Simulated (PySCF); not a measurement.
Spectra and structures to be paired. Method: TDDFT B3LYP/def2-SVPD, vertical, gas phase, core orbitals frozen in the response in PySCF 2.14.0, density-fitted response routines. Geometries: GFN2-xTB; one conformer of each isolated species. Triplets are in the Tamm–Dancoff approximation.

A. `O=C=CC[C@@H](F)C(F)F`
B. `CC1=CN=NN=C1`
C. `F[C@@H]1[C@H](F)C=CC[C@@H]1F`
D. `C=CC(=C)OC(F)(F)F`

Lowest singlet levels (six at most, fewer where fewer were computed) with oscillator strengths:

1. 3.67 eV (f 0.000); 6.11 eV (f 0.015); 6.79 eV (f 0.028); 6.94 eV (f 0.011); 7.14 eV (f 0.015); 7.17 eV (f 0.011); T1 3.31 eV
2. 6.73 eV (f 0.117); 7.04 eV (f 0.062); 7.44 eV (f 0.001); 7.52 eV (f 0.009); 7.77 eV (f 0.127); 7.92 eV (f 0.006); T1 4.43 eV
3. 5.77 eV (f 0.544); 6.59 eV (f 0.000); 6.71 eV (f 0.030); 7.28 eV (f 0.014); 7.32 eV (f 0.024); 7.65 eV (f 0.000); T1 3.30 eV
4. 3.46 eV (f 0.003); 3.50 eV (f 0.001); 4.10 eV (f 0.000); 4.19 eV (f 0.005); 5.87 eV (f 0.010); 6.05 eV (f 0.003); T1 2.58 eV

Task: Which spectrum belongs to which structure?

Result: 1 = A, 2 = C, 3 = D, 4 = B.
- A: S1 at 3.67 eV, HOMO→LUMO (99%); Löwdin shares by element: HOMO carbon 66% or more, oxygen 22%; LUMO carbon 51% or more, oxygen 32%, hydrogen 6% or more; HOMO -6.91 and LUMO -1.55 eV.
- B: S1 at 3.46 eV, HOMO→LUMO (99%); Löwdin shares by element: HOMO nitrogen 87%, carbon 5% or more; LUMO nitrogen 42% or more, carbon 35% or more (atoms not listed hold the other 23%); HOMO -6.69 and LUMO -1.94 eV.
- C: S1 at 6.73 eV, HOMO→LUMO (70%), HOMO→LUMO+1 (23%); Löwdin shares by element: HOMO carbon 80% or more (atoms not listed hold the other 20%); LUMO carbon 73% or more (atoms not listed hold the other 27%); HOMO -7.70 and LUMO -0.62 eV.
- D: S1 at 5.77 eV, HOMO→LUMO (96%); Löwdin shares by element: HOMO carbon 84% or more (atoms not listed hold the other 16%); LUMO carbon 81% or more (atoms not listed hold the other 19%); HOMO -7.14 and LUMO -1.56 eV; point group Cs, 2 of its 6 listed states under f = 0.0005.

Timing: 4 timed runs behind this (TDDFT B3LYP/def2-SVPD; inputs of 12 to 16 atoms) took 45 to 99 s of wall time each, on one thread of Arm Neoverse N1 (where recorded). Some hosts were shared, so the times are rough.
